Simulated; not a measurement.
**One elementary step**

Start structure (CH8OSi2, singlet), relaxed at PBE0-D4/def2-TZVP:

```
12
angstrom
Si 1.5388 -0.9536 0.2373
C 1.5386 0.9446 -0.0349
H -0.4217 -1.8092 -1.1431
O -0.3920 -1.1771 -0.4217
Si -1.7384 -0.2124 -0.0859
H 0.9896 -0.9078 1.6624
H 2.4288 1.3183 0.4879
H 0.6880 1.4996 0.3740
H 1.6608 1.2107 -1.0884
H -1.7464 0.9694 -0.9767
H -1.6094 0.1651 1.3329
H -2.9367 -1.0477 -0.3436
```

The step: CH₄Si ([CH3][SiH]) + SiH₄O ([OH][SiH3]) → CH₈OSi₂ ([CH3][SiH2][O][SiH3]); bonds formed: Si1–H3; dative contacts that become bonds: Si1–O4; bonds broken: H3–O4. Computed with an electronic-structure code (basis: def2-TZVPP and def2-QZVPP); correlated methods freeze the cores. Extrapolation: Hartree–Fock as exp(−7.88 √X), correlation as X^−2.97. Energies below are by CCSD(T) at an estimated basis limit (MP2 extrapolated from triple and quadruple zeta, plus CCSD(T) − MP2 in triple zeta).

What are the electronic barrier and the energy of the step, from the start structure to the end structure? (To be estimated.)

The calculation gives: Barrier 17.57 kcal/mol; step energy -69.78 kcal/mol (downhill); reverse barrier, their difference, 87.35 kcal/mol. Barrier and step energy count from the start structure, the reverse barrier from the end structure.

The saddle point: One imaginary mode of 1445i cm⁻¹.
```csv
pair,start (Å),saddle (Å),end (Å)
Si1–H3,2.55,1.67,1.49
Si1–O4,2.05,1.92,1.64
H3–O4,0.96,1.20,2.55
```

Zero-point energy (harmonic, PBE0-D4): ZPE is 52.73 kcal/mol at the start and 49.76 kcal/mol at the saddle, so the barrier goes from 17.57 to 14.60 kcal/mol.

No T1 diagnostic of these runs exceeds 0.014. The restricted Hartree–Fock reference is unstable towards an unrestricted one at one or more of these structures.

Losses and insertions of silylenes and their heavier kin drive the gas-phase chemistry of silicon and germanium vapour deposition.

Labels in which every atom is bracketed show which atoms are joined, not bond orders.

For scale, one of the runs: CCSD(T)/def2-TZVPP, 258 basis functions, launched by `dft run in.yaml --threads 4 --pin off --events-out ev --progress --plain --max-ram 9574MiB`. Hardware: 4 CPU threads of an AMD EPYC, shared host. Wall time 4.4 min; peak host memory 5.6 GiB.
